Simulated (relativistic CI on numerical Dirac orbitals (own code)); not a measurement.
**Level scheme of Lv XXIV**

These numbers are calculated, not measured: Dirac-Coulomb-Breit CI, KLI orbitals optimised for each configuration, model QED (radiative potential, 1s self-energy scaled to tabulated hydrogen-like ionisation energies up to Z = 110 and extrapolated), unscaled Slater integrals (own radial code, finite nucleus).

Configuration list (outside the closed core [Xe] 4f14 5d10 6p6): 5f⁷6s², 5f⁹, 5f⁸6s, 5f⁸7s, 5f⁵6s²7s², 5f⁷7s². Levels of other configurations are missing.

The lowest level is 5f⁷6s² ⁴D°7/2, with 21 % of that term; Hund's rules for 5f⁷6s² give ⁸S° with J = 7/2, of which the calculation keeps J, while another term leads.

```csv
No.,Configuration,Term,J,E (eV),%,Landé g,Lifetime (s)
1,5f⁷6s²,⁴D°,7/2,0.0000,21,1.361,
2,5f⁷6s²,⁸S°,7/2,6.2430,26,1.300,1.42e-04
3,5f⁷6s²,⁴D°,5/2,9.4820,20,1.258,7.63e-05
4,5f⁷6s²,⁴H°,9/2,9.6303,23,1.137,1.58e-04
5,5f⁷6s²,⁴K°,17/2,10.7646,30,1.098,
6,5f⁷6s²,⁴D°,7/2,11.2713,13,1.171,4.06e-04
7,5f⁷6s²,⁴H°,11/2,11.5923,17,1.091,1.37e-02
8,5f⁷6s²,⁶P°,3/2,11.9469,23,1.746,4.82e-03
9,5f⁷6s²,²I°,13/2,12.0821,21,1.082,1.08e+00
10,5f⁷6s²,²G°,9/2,12.6194,15,1.125,1.28e-03
11,5f⁷6s²,⁴K°,15/2,13.2370,21,1.118,9.09e-03
12,5f⁷6s²,⁴D°,5/2,14.2638,19,1.095,4.39e-04
13,5f⁷6s²,⁴H°,11/2,14.2810,20,1.154,4.81e-03
14,5f⁷6s²,⁸S°,7/2,14.8925,20,1.243,6.84e-05
15,5f⁷6s²,⁴H°,13/2,15.2521,20,1.128,9.58e-03
16,5f⁷6s²,⁴G°,7/2,15.8352,18,1.082,2.59e-04
17,5f⁷6s²,⁴D°,3/2,15.8693,31,0.855,1.02e-03
18,5f⁷6s²,⁴D°,1/2,17.0280,58,0.281,3.39e-02
19,5f⁷6s²,⁴G°,9/2,17.2225,17,1.134,1.69e-04
20,5f⁷6s²,²G°,9/2,17.6185,16,1.096,1.62e-04
21,5f⁷6s²,⁶P°,5/2,18.3203,36,1.298,4.68e-05
22,5f⁷6s²,⁶I°,17/2,18.3279,35,1.071,1.26e-04
23,5f⁷6s²,⁶I°,11/2,18.6147,38,1.119,1.25e-04
24,5f⁷6s²,⁶D°,7/2,18.8834,28,1.096,8.06e-05
25,5f⁷6s²,⁶I°,13/2,19.3166,42,1.107,1.78e-04
26,5f⁷6s²,⁶I°,15/2,19.4973,34,1.115,1.70e-04
27,5f⁷6s²,⁶D°,3/2,19.6168,18,1.347,5.99e-05
28,5f⁷6s²,²F°,5/2,19.6619,32,0.849,5.55e-04
29,5f⁷6s²,⁶D°,1/2,19.9331,55,2.176,9.01e-05
30,5f⁷6s²,⁴N°,19/2,20.4478,33,1.049,2.64e-04
31,5f⁷6s²,²O°,23/2,20.7085,42,1.053,
32,5f⁷6s²,⁴G°,9/2,20.7391,23,1.105,1.22e-04
33,5f⁷6s²,⁴H°,13/2,20.7727,28,1.082,1.20e-04
34,5f⁷6s²,⁶G°,7/2,20.8074,31,1.115,5.32e-05
35,5f⁷6s²,⁴K°,11/2,20.9856,24,1.074,7.84e-05
36,5f⁷6s²,⁶P°,3/2,21.2640,27,1.513,9.51e-05
37,5f⁷6s²,⁴L°,15/2,21.7118,32,1.040,1.28e-04
38,5f⁷6s²,⁴N°,21/2,21.7417,33,1.051,5.40e-02
39,5f⁷6s²,²F°,5/2,21.7487,20,1.011,1.24e-04
40,5f⁷6s²,⁴H°,11/2,21.7550,34,1.081,1.64e-04
41,5f⁷6s²,⁶G°,9/2,22.0904,21,1.081,1.09e-04
42,5f⁷6s²,⁶F°,5/2,22.3075,27,1.068,8.87e-05
43,5f⁷6s²,⁶G°,11/2,22.4600,23,1.070,1.13e-04
44,5f⁷6s²,⁴G°,7/2,22.5527,35,0.983,1.63e-04
45,5f⁷6s²,⁴I°,13/2,22.8224,14,1.078,1.78e-04
```

Energies count from the lowest computed level; ° marks odd parity; lifetimes are radiative, by E1, M1, E2, M2 decay to levels of this space only; some are left blank where a channel outside the calculation adds to the decay or the decay crosses a small, uncertain gap.

The mean weight of the leading LS term, summed over parents, in these 45 levels is 27 %, and that of the leading jj configuration (from the same eigenvectors) 84 %, so jj coupling describes them better and the LS labels are nominal.

At this charge energies of transitions that change n are usually good to better than 1 %, and those within a shell (Δn = 0) to a few per cent. Terms inside the open d or f shell come out 10 to 20 % too wide with unscaled integrals.

LS names give the leading component of a level, which can be under half, so a name can repeat, a term be missing and a line seem to break the LS rules.

Cost: the calculation behind this took 1.8 s of wall time on one thread (processor not recorded).
